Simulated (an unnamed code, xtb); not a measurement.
# Ranking isomers of C6H12Cl4Si4

6 gas-phase structures of C6H12Cl4Si4, from a drawn sample of its isomers (lower ones may exist). Each was relaxed with GFN2-xTB:

A. `C[Si@]1(Cl)C[Si@]2(Cl)C[Si@@]3(Cl)[C@@H]2[C@@H]1C[Si@H]3Cl`, a singlet
B. a singlet given by its coordinates
C. `Cl[Si@]12CC[Si@]3(Cl)C[Si@](Cl)(C1)[Si@](Cl)(C2)C3`, a singlet
D. `Cl[Si@H]1C[Si@@]2(Cl)C[Si@@]3(Cl)C[C@@H]1[Si@@](Cl)(C2)C3`, a singlet
E. `Cl[Si@@H]1C[Si@@]2(Cl)C[Si@@]3(Cl)C[C@@H]1[Si@@](Cl)(C2)C3`, a singlet
F. `Cl[Si@]12C[Si@]3(Cl)C[Si@](Cl)(C1)C[Si@](Cl)(C2)C3`, a singlet

B (Å):

```csv
atom,x (Å),y (Å),z (Å)
C,-0.9987,0.6961,1.2910
C,-0.6868,-2.1808,2.5281
C,1.1165,-2.3560,-0.0735
C,1.1605,-0.8346,-0.3582
C,-1.6600,-1.7253,-0.3666
C,1.6261,-0.1094,2.6566
Cl,2.2998,2.0509,0.3811
Cl,-0.9673,0.3347,4.5146
Cl,-0.9217,-4.8042,0.6489
Cl,4.1816,-0.6322,0.7795
Si,-0.6339,-0.1233,-0.3892
Si,-0.2702,-0.3289,2.7173
Si,-0.5521,-2.8061,0.7330
Si,2.2767,0.0777,0.8815
H,-0.8724,0.7633,-1.5354
H,-0.5724,1.6965,1.3149
H,-2.0725,0.8206,1.4081
H,-1.6998,-2.3619,2.8848
H,-0.0369,-2.7674,3.1759
H,1.9763,-2.6725,0.5160
H,1.1943,-2.8965,-1.0184
H,1.5973,-0.6853,-1.3497
H,-1.7702,-2.1498,-1.3598
H,-2.6589,-1.5716,0.0269
H,1.9065,0.7675,3.2384
H,2.1089,-0.9568,3.1398
```

Close contacts (Å): C1–Si11 1.90, C1–Si12 1.90, C2–Si12 1.91, C2–Si13 1.91, C3–C4 1.55, C3–Si13 1.91, C4–Si11 1.93, C4–Si14 1.90, C5–Si11 1.90, C5–Si13 1.90, C6–Si12 1.91, C6–Si14 1.90, Cl7–Si14 2.04, Cl8–Si12 2.04, Cl9–Si13 2.03, Cl10–Si14 2.04, C1–H16 1.09, C1–H17 1.09.

Question: Estimate their order in r2SCAN-D4/def2-SVP//GFN2-xTB energy at these geometries, lowest first.

Answer: Calculated order at r2SCAN-D4/def2-SVP//GFN2-xTB: F (0.000), B (1.113), E (1.149), D (1.168), C (1.563), A (3.003) eV. Less than 1 kcal/mol parts B and E; E and D, so the order within those pairs means little.

Energies above the lowest of each column, in eV; the last columns are at r2SCAN-D4/def2-SVP geometries and were run for some of them only (a dash: not run or not comparable):

```
structure  GFN2-xTB  HF/STO-3G  r2SCAN-D4/def2-SVP//GFN2-xTB  r2SCAN-D4/def2-SVP  PBE0-D4/def2-TZVP
        F     0.000      0.000                         0.000               0.000              0.000
        B     0.292      1.281                         1.113               1.094              1.171
        E     0.147      1.246                         1.149               1.115              1.170
        D     0.180      1.211                         1.168                   –                  –
        C     0.564      1.392                         1.563                   –                  –
        A     0.964      3.020                         3.003                   –                  –
```

Every level run on F puts it lowest or level with the lowest. PBE0-D4/def2-TZVP orders those it was run on as F (0.000), E (1.170), B (1.171) eV. Less than 1 kcal/mol parts E and B, so the order within that pair means little. Flexible structures stand in one conformer each, not always the lowest. Frequencies (GFN2-xTB) were run for B, E, F alone.

Over these structures GFN2-xTB departs from r2SCAN-D4/def2-SVP//GFN2-xTB by 0.376 eV on average once a common shift is removed. The r2SCAN-D4/def2-SVP//GFN2-xTB energy: about 6.9 s on a shared host (unnamed code, xtb 6.7.1).
